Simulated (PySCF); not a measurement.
Identify the unknown among the candidates.

All candidates are C5H8O3.

| technique | computed result |
| --- | --- |
| UV, strongest line | among the 8 lowest singlet transitions: S7 at 7.77 eV (160 nm, f = 0.074) [TDDFT B3LYP/def2-SVPD] |
| Rotational structure | rotational constants A, B, C: 6.146, 0.959, 0.900 GHz [GFN2-xTB] |
| Dipole | 3.17 D [B3LYP/def2-SVPD] |
| UV, first state | lowest singlet excitation: 5.91 eV (210 nm, f = 0.000) [TDDFT B3LYP/def2-SVPD] |
| Polarisability | 69.7 au [B3LYP/def2-SVPD] |
| Triplet | lowest triplet excitation (Tamm–Dancoff): 5.41 eV [TDA B3LYP/def2-SVPD] |

The electronic properties come from PySCF, for the isolated species, density fitting. Levels stand in brackets. Isolated species at its GFN2-xTB geometry (one conformer only).

**Question.** Which candidate is it?
A. `O=C1C[C@H](CCO)O1`
B. `O=C[C@@H]1CO[C@@H]1CO`
C. `C=COCOC(C)=O`
D. `CO[C@@H](C)OC=C=O`
E. `C[C@H](O)/C=C/OC=O`

**Answer.** A. It is `O=C1C[C@H](CCO)O1`. Numbering: `[O:1]=[C:2]1[CH2:3][C@H:4]([CH2:5][CH2:6][OH:7])[O:8]1`. Its formula, C5H8O3, gives 2 degrees of unsaturation: 1 ring and 1 π bond in the structure found. S1 is mainly HOMO−1→LUMO (weight 0.82); the largest Löwdin shares of the orbital it empties are 0.52 on the ester carbonyl oxygen, 0.12 on the ester single-bonded oxygen, 0.10 on the ester carbonyl carbon and 0.10 on the sp3 carbon next to a carbonyl, of the orbital it fills 0.35 on the ester carbonyl carbon, 0.27 on the ester carbonyl oxygen, 0.16 on the ester single-bonded oxygen and 0.10 on the sp3 carbon next to a carbonyl. The optimised geometry has point group C1 and is an asymmetric top.

The others, at the same levels:
- `CO[C@@H](C)OC=C=O` fails: its computed lowest singlet excitation is 2.43 eV (509 nm, f = 0.000) (against 5.91 eV), lowest triplet excitation (Tamm–Dancoff) is 2.00 eV (against 5.41 eV) and strongest line among the 8 lowest singlet transitions is S2 at 5.25 eV (236 nm, f = 0.024) (against S7 at 7.77 eV).
- `C=COCOC(C)=O` fails: its computed lowest singlet excitation is 5.65 eV (219 nm, f = 0.002) (against 5.91 eV), lowest triplet excitation (Tamm–Dancoff) is 4.54 eV (against 5.41 eV) and strongest line among the 8 lowest singlet transitions is S4 at 6.80 eV (182 nm, f = 0.065) (against S7 at 7.77 eV).
- `O=C[C@@H]1CO[C@@H]1CO` fails: its computed lowest singlet excitation is 4.28 eV (290 nm, f = 0.000) (against 5.91 eV), lowest triplet excitation (Tamm–Dancoff) is 3.73 eV (against 5.41 eV) and strongest line among the 8 lowest singlet transitions is S3 at 6.38 eV (194 nm, f = 0.061) (against S7 at 7.77 eV).
- `C[C@H](O)/C=C/OC=O` fails: its computed lowest singlet excitation is 5.66 eV (219 nm, f = 0.011) (against 5.91 eV), lowest triplet excitation (Tamm–Dancoff) is 4.18 eV (against 5.41 eV) and strongest line among the 8 lowest singlet transitions is S2 at 5.80 eV (214 nm, f = 0.323) (against S7 at 7.77 eV).

Each candidate is one conformer, not necessarily the lowest. Dipoles, sizes and rotational constants follow the conformer. The torsions of the flexible species, by atom-mapped SMILES:
- `[O:1]=[C:2]1[CH2:3][C@H:4]([CH2:5][CH2:6][OH:7])[O:8]1`: C3–C4–C5–C6 -169°, C4–C5–C6–O7 -178°, H–O7–C6–C5 -63°
- `[CH3:1][O:2][C@@H:3]([CH3:4])[O:5][CH:6]=[C:7]=[O:8]`: C1–O2–C3–C4 174°, O2–C3–O5–C6 163°, C3–O5–C6–C7 -4°
- `[CH2:1]=[CH:2][O:3][CH2:4][O:5][C:6]([CH3:7])=[O:8]`: C1–C2–O3–C4 -1°, C2–O3–C4–O5 -79°, O3–C4–O5–C6 121°, C4–O5–C6–C7 -177°
- `[O:1]=[CH:2][C@@H:3]1[CH2:4][O:5][C@@H:6]1[CH2:7][OH:8]`: O1–C2–C3–C4 177°, O5–C6–C7–O8 -52°, H–O8–C7–C6 55°
- `[CH3:1][C@H:2]([OH:3])/[CH:4]=[CH:5]/[O:6][CH:7]=[O:8]`: C1–C2–C4–C5 -117°, C4–C5–O6–C7 -178°, C5–O6–C7–O8 0°, H–O3–C2–C1 -178°

Cost: 5 timed runs behind this (TDDFT B3LYP/def2-SVPD; inputs of 16 atoms) took 69 to 81 s of wall time each (median 72 s), on one thread (processor not recorded).
